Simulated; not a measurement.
Compare A (`C1=[CH][AlH][CH2]O1`) with its isomer B (`C[C]1=[C](O)[AlH]1`).

Program: an electronic-structure code. Geometries: PBE0-D4/def2-TZVP. ΔE: electronic, gas phase. CCSD(T)/CBS adds triple-zeta CCSD(T) − MP2 to the extrapolated MP2 energy (def2 sets, frozen cores). Functionals use def2-TZVPP. B3LYP here is the variant with VWN-RPA as its local correlation; programs differ in this. One conformer a species, not always the lowest.

(1) Which isomer does CCSD(T)/CBS put lower? Give the gap. (An estimate is asked.)

(2) Give E(B) − E(A) in kJ/mol with B3LYP-D4, PBE0-D4, CCSD(T)/def2-SVP, LDA (SPW92), HF/def2-TZVPP, ωB97M-V, r2SCAN-D4. (Estimate.)

(3) Does the order hold for the free energy at 298.15 K (harmonic terms from PBE0-D4)? (Best estimate.)

Largest T1 diagnostic: 0.015.

Answers

(1) The program gave: A, by 79.7 kJ/mol.

(2) The calculation gave: B3LYP-D4 86.5, PBE0-D4 80.4, CCSD(T)/def2-SVP 80.6, LDA (SPW92) 84.1, HF/def2-TZVPP 88.5, ωB97M-V 84.2, r2SCAN-D4 81.3. None reverses the order clearly.

(3) The calculation gave: Yes: G(B) − G(A) = +72.0 kJ/mol, for one conformer each. Modes under 60 cm⁻¹, often nearly free rotors, make the harmonic entropy too high.

Leaving LDA and LC-ωPBE aside and taking each functional with its dispersion term where it has one, the values, not all of them listed here, spread over 13.9 kJ/mol, from B97M-V to BHLYP-D4. LDA lies +7.2 kJ/mol from PBE without D4. From BLYP to BHLYP (50 % exact exchange), in def2-TZVPP and without D4, E(B) − E(A) moves by +6.6 kJ/mol.

Wall-clock times of runs on species here (10 atoms): LC-wPBE/def2-TZVPP single point (2 runs), 4 to 4.3 s each; CCSD(T)/def2-SVP single point (2 runs), 6 to 6.5 s each; wB97M-V/def2-TZVPP single point (2 runs), 18 to 20 s each; CCSD(T)/def2-TZVPP single point (2 runs), 8.8 to 9.8 min each. They ran on 2 threads of Arm Neoverse V1. The hosts were shared with other jobs. The program was a development build.
